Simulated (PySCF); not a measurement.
A survey of ¹⁷O NMR shifts

[PySCF 2.14.0 with density-fitted response routines: coordinates at the GFN2-xTB level; PBE0/pcSseg-1 with gauge-including orbitals; one averaged value for each set of equivalent atoms; one conformer; isolated molecule; non-relativistic Hamiltonian]

Shieldings were converted by a linear fit to measured shifts: ¹⁷O: δ = 266.70 − 0.911σ (rms 10.7 ppm, 155 shifts, 12.2 ppm with the 3 outliers that the fit left out vs liquid water, solution or neat liquid). A few per cent of atoms miss by over 2 rms, more outside the fitted compound classes.

(1) Give the ¹⁷O shifts of `N#C[SiH2]OCC(=O)O`, `O=C([SiH3])O[C@]1(F)CO[SiH2]1`, `O=C(O)[C@@H]1C[Si@H](F)O[SiH2]1`, `CCS[SiH2]c1cc(=O)c1=S`, `Oc1ccc(S)cc1S[SiH3]`, `O=CO[C@@H]1C[Si@H](F)O[SiH2]1`.

(2) Order these by ¹⁷O shift, lowest first.
A. O=Cc1ccc(CS[SiH3])s1
B. O=C1[C@@H]2[C@@H](S)[C@H]3[C@@H]2[C@@]13S[SiH3]
C. Oc1ccc([Si@@H]2CCS2)s1

## Answers

(1) 
```json
{"compound": "[N:1]#[C:2][SiH2:3][O:4][CH2:5][C:6](=[O:7])[OH:8]", "environment": "O7: carbonyl oxygen", "δ (ppm)": "363.8"}
{"compound": "[N:1]#[C:2][SiH2:3][O:4][CH2:5][C:6](=[O:7])[OH:8]", "environment": "O8: acid hydroxyl oxygen", "δ (ppm)": "140.7"}
{"compound": "[N:1]#[C:2][SiH2:3][O:4][CH2:5][C:6](=[O:7])[OH:8]", "environment": "O4: oxygen bonded to C, Si", "δ (ppm)": "-25.2"}
{"compound": "[O:1]=[C:2]([SiH3:3])[O:4][C@:5]1([F:6])[CH2:7][O:8][SiH2:9]1", "environment": "O1: ester carbonyl oxygen", "δ (ppm)": "405.9"}
{"compound": "[O:1]=[C:2]([SiH3:3])[O:4][C@:5]1([F:6])[CH2:7][O:8][SiH2:9]1", "environment": "O4: ester alkoxy oxygen", "δ (ppm)": "238.0"}
{"compound": "[O:1]=[C:2]([SiH3:3])[O:4][C@:5]1([F:6])[CH2:7][O:8][SiH2:9]1", "environment": "O8: oxygen bonded to C, Si, in a 4-membered ring", "δ (ppm)": "11.6"}
{"compound": "[O:1]=[C:2]([OH:3])[C@@H:4]1[CH2:5][Si@H:6]([F:7])[O:8][SiH2:9]1", "environment": "O1: carbonyl oxygen", "δ (ppm)": "362.8"}
{"compound": "[O:1]=[C:2]([OH:3])[C@@H:4]1[CH2:5][Si@H:6]([F:7])[O:8][SiH2:9]1", "environment": "O3: acid hydroxyl oxygen", "δ (ppm)": "149.0"}
{"compound": "[O:1]=[C:2]([OH:3])[C@@H:4]1[CH2:5][Si@H:6]([F:7])[O:8][SiH2:9]1", "environment": "O8: oxygen bonded to 2 Si, in a 5-membered ring", "δ (ppm)": "39.6"}
{"compound": "CCS[SiH2]c1cc(=O)c1=S", "environment": "carbonyl oxygen", "δ (ppm)": "507.0"}
{"compound": "Oc1ccc(S)cc1S[SiH3]", "environment": "phenol-type oxygen", "δ (ppm)": "78.6"}
{"compound": "[O:1]=[CH:2][O:3][C@@H:4]1[CH2:5][Si@H:6]([F:7])[O:8][SiH2:9]1", "environment": "O1: ester carbonyl oxygen", "δ (ppm)": "324.9"}
{"compound": "[O:1]=[CH:2][O:3][C@@H:4]1[CH2:5][Si@H:6]([F:7])[O:8][SiH2:9]1", "environment": "O3: ester alkoxy oxygen", "δ (ppm)": "181.1"}
{"compound": "[O:1]=[CH:2][O:3][C@@H:4]1[CH2:5][Si@H:6]([F:7])[O:8][SiH2:9]1", "environment": "O8: oxygen bonded to 2 Si, in a 5-membered ring", "δ (ppm)": "64.9"}
```

(2) C (74.8 ppm, phenol-type oxygen), B (352.1 ppm, ketone oxygen), A (536.0 ppm, aldehyde oxygen).

In solution the two oxygens of a carboxylic acid give one averaged line by proton exchange, and hydrogen bonding shields acid and N–H amide carbonyl oxygens by tens of ppm; neither is in these numbers.

Time and hardware: 9 timed runs behind this (PBE0/pcSseg-1 NMR shielding; inputs of 13 to 18 atoms) took 40 to 79 s of wall time each (median 58 s), on one thread of various Arm Neoverse processors. The hosts were shared with other jobs, which can slow a run.
